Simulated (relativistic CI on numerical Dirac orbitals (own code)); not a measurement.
# Electric-dipole lines of Db14+

These numbers are calculated, not measured: Dirac-Coulomb-Breit CI, separate exchange-only KLI orbitals for each configuration, a model potential for QED, unscaled Slater integrals (own radial code, finite nucleus).

Configuration list (outside the closed core [Xe] 4f14 5d10 6p6): 5f5 6s2, 5f7, 5f6 6s, 5f4 6s2 7s, 5f4 6s2 7p, 5f6 7s, 5f3 6s2 7s2, 5f5 7s2. Levels of other configurations are missing.

| λ vac (Å) | Lower | Upper | A (s⁻¹) | E lower (cm⁻¹) | E upper (cm⁻¹) |
| --- | --- | --- | --- | --- | --- |
| 356.04 | 5f5 6s2 6F°_5/2 [12] | 5f6 6s 8F_3/2 [200] | 2.75e-01 | 56604 | 337468 |
| 364.06 | 5f5 6s2 4F°_3/2 [17] | 5f6 6s 8F_3/2 [200] | 2.49e-02 | 62787 | 337468 |
| 372.09 | 5f5 6s2 2P°_1/2 [20] | 5f6 6s 8F_3/2 [200] | 1.53e-02 | 68713 | 337468 |
| 384.13 | 5f5 6s2 4F°_3/2 [17] | 5f6 6s 6D_1/2 [199] | 4.04e-01 | 62787 | 323115 |
| 394.43 | 5f5 6s2 6P°_3/2 [21] | 5f6 6s 6D_1/2 [199] | 1.33e+00 | 69588 | 323115 |
| 407.06 | 5f5 6s2 4G°_5/2 [41] | 5f6 6s 8F_3/2 [200] | 2.48e-02 | 91805 | 337468 |
| 425.36 | 5f5 6s2 4D°_3/2 [52] | 5f6 6s 8F_3/2 [200] | 6.16e-02 | 102372 | 337468 |
| 434.18 | 5f5 6s2 4P°_1/2 [58] | 5f6 6s 8F_3/2 [200] | 1.38e-02 | 107150 | 337468 |
| 453.01 | 5f5 6s2 4D°_3/2 [52] | 5f6 6s 6D_1/2 [199] | 1.57e-02 | 102372 | 323115 |
| 453.59 | 5f5 6s2 2F°_5/2 [70] | 5f6 6s 8F_3/2 [200] | 1.80e-02 | 117005 | 337468 |
| 454.60 | 5f5 6s2 4P°_1/2 [71] | 5f6 6s 8F_3/2 [200] | 4.06e-02 | 117495 | 337468 |
| 480.09 | 5f5 6s2 2D°_3/2 [89] | 5f6 6s 8F_3/2 [200] | 2.27e-03 | 129176 | 337468 |
| 497.35 | 5f5 6s2 2F°_5/2 [98] | 5f6 6s 8F_3/2 [200] | 1.84e-03 | 136404 | 337468 |
| 515.62 | 5f5 6s2 2D°_3/2 [89] | 5f6 6s 6D_1/2 [199] | 5.16e-02 | 129176 | 323115 |
| 583.25 | 5f5 6s2 2D°_3/2 [122] | 5f6 6s 6D_1/2 [199] | 5.16e-02 | 151663 | 323115 |
| 597.91 | 5f5 6s2 2P°_1/2 [126] | 5f6 6s 6D_1/2 [199] | 6.16e-02 | 155865 | 323115 |
| 611.24 | 5f5 6s2 4G°_5/2 [152] | 5f6 6s 8F_3/2 [200] | 1.33e-02 | 173865 | 337468 |
| 614.47 | 5f5 6s2 4F°_3/2 [132] | 5f6 6s 6D_1/2 [199] | 7.68e-02 | 160375 | 323115 |
| 625.61 | 5f5 6s2 2P°_3/2 [138] | 5f6 6s 6D_1/2 [199] | 7.51e-02 | 163271 | 323115 |
| 647.85 | 5f5 6s2 4D°_1/2 [145] | 5f6 6s 6D_1/2 [199] | 2.66e-02 | 168760 | 323115 |
| 659.57 | 5f5 6s2 4S°_3/2 [149] | 5f6 6s 6D_1/2 [199] | 2.69e-03 | 171502 | 323115 |
| 692.37 | 5f5 6s2 2D°_5/2 [167] | 5f6 6s 8F_3/2 [200] | 8.97e-06 | 193037 | 337468 |
| 698.05 | 5f5 6s2 2P°_3/2 [168] | 5f6 6s 8F_3/2 [200] | 1.61e-04 | 194212 | 337468 |
| 716.08 | 5f5 6s2 2D°_3/2 [160] | 5f6 6s 6D_1/2 [199] | 1.64e-03 | 183467 | 323115 |
| 729.33 | 5f5 6s2 2P°_1/2 [172] | 5f6 6s 8F_3/2 [200] | 6.05e-04 | 200357 | 337468 |
| 793.51 | 5f5 6s2 2F°_5/2 [181] | 5f6 6s 8F_3/2 [200] | 9.20e-04 | 211445 | 337468 |
| 814.61 | 5f5 6s2 2P°_1/2 [172] | 5f6 6s 6D_1/2 [199] | 4.34e-02 | 200357 | 323115 |
| 1182.2 | 5f5 6s2 2P°_1/2 [191] | 5f6 6s 6D_1/2 [199] | 2.43e-03 | 238525 | 323115 |
| 1364.0 | 5f5 6s2 2D°_3/2 [195] | 5f6 6s 8F_3/2 [200] | 2.33e-04 | 264152 | 337468 |

Terms are leading LS components. Brackets give the number of a level in order of energy, since labels repeat. The list gives strong lines, with weight on those to low levels, without lines whose two gauges differ by over a factor of 2.5, among the lowest 200 of 2735 levels, so that lines to higher ones, which can be the strongest, are missing. Levels whose partners in the same complex of configurations lie outside the list can be far off, and so can their lines. Rates are taken at the computed energies, electric ones in the length gauge.

At this charge energies of transitions that change n are usually good to better than 1 %, and those within a shell (Δn = 0) to a few per cent. Terms inside the open d or f shell come out 10 to 20 % too wide with unscaled integrals. Levels and lines within the n = 5 or 6 shells can be off by up to 10 % or somewhat more, and those that change n by about 2 %, since core polarisation is missing.

LS names give the leading component of a level, which can be under half, so a name can repeat, a term be missing and a line seem to break the LS rules.

Cost: the run behind this took 1.2 s of wall time on one thread (processor not recorded).
